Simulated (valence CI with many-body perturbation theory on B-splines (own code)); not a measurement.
# Cf LXV: electric-dipole lines

Computed by relativistic CI+MBPT: six valence electrons over a frozen Dirac-Fock core [Ar] 3d10, a basis of 9 s, 9 p, 8 d, 6 f, 3 g, 1 h functions for each j, with the one-electron correlation potential Σ1, the two-electron term Σ2, the three-electron term Σ3, Breit, model QED; selected CI, second order for the rest, scaled by the run's own slope (own B-spline code, finite nucleus).

No measured spectrum was set against this ion. As an estimate, large intervals hold to a few tenths of a per cent, small ones and those within an open d or f shell to about a per cent. Among the levels kept, up to 680 cm⁻¹ of a level comes from second order outside the variational space, and about a tenth of that is noise between levels of different J, which matters for small intervals.

Lines 101 to 150 of 185 in falling wavelength, among levels below 720.19 eV, chosen from the strongest by gf and those to the six lowest levels. Wavelengths and rates use the calculated energies. Electric multipoles are in the length gauge with retardation, E1 and E2 with the static RPA response of the core. Weak lines are less certain than strong ones. Lines between different terms over intervals too small for the method are left out, as are lines whose strength nearly cancels. The highest levels of a list are the least certain.

Levels are named by their leading jj configuration (3d3/2^4 stands for four electrons in 3d with j = 3/2), which in mixed levels can hold well under half, so a name can repeat and another be missing. Letters in brackets count levels of one name in rising energy.

```tsv
λ vac (Å)	Upper	Lower	A (s⁻¹)	S (a.u.) with core polarisation	S without
49.29	(4s^2 4p1/2^2 4d3/2 4d5/2) J=2	(4s^2 4p1/2^2 4p3/2 4d5/2) J=2	9.54e+08	2.82e-04	2.94e-04
49.18	(4s^2 4p1/2^2 4d3/2 4d5/2) J=3	(4s^2 4p1/2^2 4p3/2 4d5/2) J=4	2.18e+10	8.95e-03	9.33e-03
48.52	(4s^2 4p1/2^2 4d3/2 4d5/2) J=4	(4s^2 4p1/2^2 4p3/2 4d5/2) J=4	5.81e+10	2.94e-02	3.07e-02
48.50	(4s^2 4p1/2^2 4d3/2 4d5/2) J=1	(4s^2 4p1/2^2 4p3/2 4d5/2) J=2	4.16e+10	7.02e-03	7.32e-03
48.49	(4s^2 4p1/2 4p3/2^2 4d3/2) J=2 [b]	(4s^2 4p1/2 4p3/2^3) J=1	3.04e+09	8.57e-04	8.91e-04
48.47	(4s^2 4p1/2^2 4d3/2^2) J=0	(4s^2 4p1/2^2 4p3/2 4d3/2) J=1	1.29e+11	7.26e-03	7.56e-03
48.37	(4s^2 4p1/2^2 4p3/2 4f5/2) J=2	(4s^2 4p1/2^2 4p3/2 4d5/2) J=1	4.06e+09	1.13e-03	1.18e-03
48.18	(4s^2 4p1/2^2 4p3/2 4f5/2) J=3	(4s^2 4p1/2^2 4p3/2 4d5/2) J=3	1.47e+10	5.69e-03	5.92e-03
47.90	(4s^2 4p1/2^2 4p3/2 4f5/2) J=1	(4s^2 4p1/2^2 4p3/2 4d5/2) J=1	9.92e+09	1.61e-03	1.67e-03
47.37	(4s^2 4p1/2 4p3/2^2 4d3/2) J=3 [b]	(4s^2 4p1/2 4p3/2^3) J=2	3.73e+09	1.37e-03	1.43e-03
47.25	(4s^2 4p1/2^2 4p3/2 4f5/2) J=2	(4s^2 4p1/2^2 4p3/2 4d5/2) J=3	1.20e+10	3.14e-03	3.26e-03
46.90	(4s^2 4p1/2 4p3/2^2 4d3/2) J=2 [c]	(4s^2 4p1/2 4p3/2^3) J=2	1.06e+09	2.71e-04	2.87e-04
46.44	(4s^2 4p1/2 4p3/2^2 4d3/2) J=1 [b]	(4s^2 4p1/2 4p3/2^3) J=2	1.54e+10	2.29e-03	2.37e-03
45.98	(4s^2 4p1/2^2 4p3/2 4f5/2) J=4	(4s^2 4p1/2^2 4p3/2 4d5/2) J=3	2.82e+09	1.22e-03	1.25e-03
45.83	(4s^2 4p1/2 4p3/2^2 4d3/2) J=2 [c]	(4s^2 4p1/2 4p3/2^3) J=1	3.10e+09	7.37e-04	7.62e-04
45.56	(4s^2 4p1/2^2 4p3/2 4f5/2) J=3	(4s^2 4p1/2^2 4p3/2 4d5/2) J=2	1.20e+09	3.91e-04	4.03e-04
45.39	(4s^2 4p1/2 4p3/2^2 4d3/2) J=1 [b]	(4s^2 4p1/2 4p3/2^3) J=1	8.13e+09	1.13e-03	1.18e-03
44.75	(4s^2 4p1/2 4p3/2^2 4d3/2) J=1 [c]	(4s^2 4p1/2 4p3/2^3) J=2	3.46e+06	4.59e-07	6.75e-07
44.73	(4s^2 4p1/2^2 4p3/2 4f5/2) J=2	(4s^2 4p1/2^2 4p3/2 4d5/2) J=2	9.22e+09	2.04e-03	2.11e-03
44.45	(4s^2 4p1/2^2 4p3/2 4f5/2) J=3	(4s^2 4p1/2^2 4p3/2 4d5/2) J=4	1.45e+08	4.40e-05	4.51e-05
44.32	(4s^2 4p1/2^2 4p3/2 4f5/2) J=1	(4s^2 4p1/2^2 4p3/2 4d5/2) J=2	7.72e+09	9.95e-04	1.03e-03
43.78	(4s^2 4p1/2 4p3/2^2 4d3/2) J=1 [c]	(4s^2 4p1/2 4p3/2^3) J=1	5.41e+09	6.72e-04	6.99e-04
42.97	(4s^2 4p1/2^2 4p3/2 4f7/2) J=3	(4s^2 4p1/2^2 4p3/2 4d5/2) J=3	7.14e+10	1.96e-02	2.03e-02
42.78	(4s^2 4p1/2^2 4p3/2 4f7/2) J=4	(4s^2 4p1/2^2 4p3/2 4d5/2) J=3	1.22e+11	4.24e-02	4.39e-02
42.57	(4s^2 4p1/2^2 4p3/2 4f5/2) J=4	(4s^2 4p1/2^2 4p3/2 4d5/2) J=4	7.46e+09	2.56e-03	2.64e-03
42.23	(4s^2 4p1/2^2 4p3/2 4f7/2) J=2	(4s^2 4p1/2^2 4p3/2 4d5/2) J=1	2.32e+11	4.31e-02	4.47e-02
41.38	(4s^2 4p1/2^2 4p3/2 4f7/2) J=2	(4s^2 4p1/2^2 4p3/2 4d5/2) J=3	5.50e+07	9.62e-06	1.01e-05
40.87	(4s^2 4p1/2^2 4p3/2 4f7/2) J=3	(4s^2 4p1/2^2 4p3/2 4d5/2) J=2	4.17e+11	9.82e-02	1.02e-01
40.00	(4s^2 4p1/2^2 4p3/2 4f7/2) J=5	(4s^2 4p1/2^2 4p3/2 4d5/2) J=4	5.63e+11	1.96e-01	2.03e-01
39.97	(4s^2 4p1/2^2 4p3/2 4f7/2) J=3	(4s^2 4p1/2^2 4p3/2 4d5/2) J=4	3.48e+09	7.67e-04	7.97e-04
39.81	(4s^2 4p1/2^2 4p3/2 4f7/2) J=4	(4s^2 4p1/2^2 4p3/2 4d5/2) J=4	1.58e+11	4.44e-02	4.61e-02
39.43	(4s^2 4p1/2^2 4p3/2 4f7/2) J=2	(4s^2 4p1/2^2 4p3/2 4d5/2) J=2	2.69e+11	4.07e-02	4.23e-02
37.19	(4s^2 4p1/2^2 4d5/2^2) J=2	(4s^2 4p1/2^2 4p3/2 4d5/2) J=1	7.30e+11	9.26e-02	9.64e-02
37.06	(4s^2 4p1/2^2 4d3/2 4d5/2) J=3	(4s^2 4p1/2^2 4p3/2 4d3/2) J=3	2.09e+11	3.67e-02	3.82e-02
36.79	(4s^2 4p1/2^2 4d5/2^2) J=4	(4s^2 4p1/2^2 4p3/2 4d5/2) J=3	1.91e+12	4.22e-01	4.39e-01
36.68	(4s^2 4p1/2^2 4d3/2 4d5/2) J=4	(4s^2 4p1/2^2 4p3/2 4d3/2) J=3	2.80e+11	6.13e-02	6.39e-02
36.66	(4s^2 4p1/2^2 4p3/2 4d5/2) J=2	(4s^2 4p1/2^2 4p3/2^2) J=2	6.22e+11	7.56e-02	7.87e-02
36.52	(4s^2 4p1/2^2 4d5/2^2) J=2	(4s^2 4p1/2^2 4p3/2 4d5/2) J=3	2.47e+11	2.97e-02	3.09e-02
36.38	(4s^2 4p1/2^2 4d3/2 4d5/2) J=2	(4s^2 4p1/2^2 4p3/2 4d3/2) J=3	2.38e+10	2.83e-03	2.96e-03
36.38	(4s^2 4p1/2^2 4d3/2 4d5/2) J=3	(4s^2 4p1/2^2 4p3/2 4d3/2) J=2	4.34e+11	7.21e-02	7.51e-02
36.34	(4s^2 4p1/2^2 4d3/2 4d5/2) J=2	(4s^2 4p1/2^2 4p3/2 4d3/2) J=1	3.73e+11	4.41e-02	4.59e-02
35.91	(4s^2 4p1/2^2 4d3/2 4d5/2) J=1	(4s^2 4p1/2^2 4p3/2 4d3/2) J=1	4.71e+11	3.23e-02	3.36e-02
35.90	(4s^2 4p1/2^2 4d5/2^2) J=0	(4s^2 4p1/2^2 4p3/2 4d5/2) J=1	2.07e+12	4.72e-02	4.92e-02
35.86	(4s^2 4p1/2^2 4p3/2 4d5/2) J=1	(4s^2 4p1/2^2 4p3/2^2) J=0	1.02e+12	6.98e-02	7.27e-02
35.77	(4s^2 4p1/2^2 4d3/2 4d5/2) J=1	(4s^2 4p1/2^2 4p3/2 4d3/2) J=0	5.01e+11	3.40e-02	3.54e-02
35.72	(4s^2 4p1/2^2 4d3/2 4d5/2) J=2	(4s^2 4p1/2^2 4p3/2 4d3/2) J=2	4.68e+11	5.27e-02	5.48e-02
35.31	(4s^2 4p1/2^2 4d3/2 4d5/2) J=1	(4s^2 4p1/2^2 4p3/2 4d3/2) J=2	6.40e+10	4.17e-03	4.35e-03
35.12	(4s^2 4p1/2^2 4p3/2 4d5/2) J=3	(4s^2 4p1/2^2 4p3/2^2) J=2	1.84e+12	2.75e-01	2.87e-01
35.00	(4s^2 4p1/2^2 4d5/2^2) J=2	(4s^2 4p1/2^2 4p3/2 4d5/2) J=2	1.11e+12	1.17e-01	1.22e-01
34.58	(4s^2 4p1/2^2 4d5/2^2) J=4	(4s^2 4p1/2^2 4p3/2 4d5/2) J=4	3.92e+11	7.20e-02	7.50e-02
```

The calculation behind this took 12 min on one thread of Intel Xeon at 2.3 GHz. The host was shared with other jobs, which can slow a run.
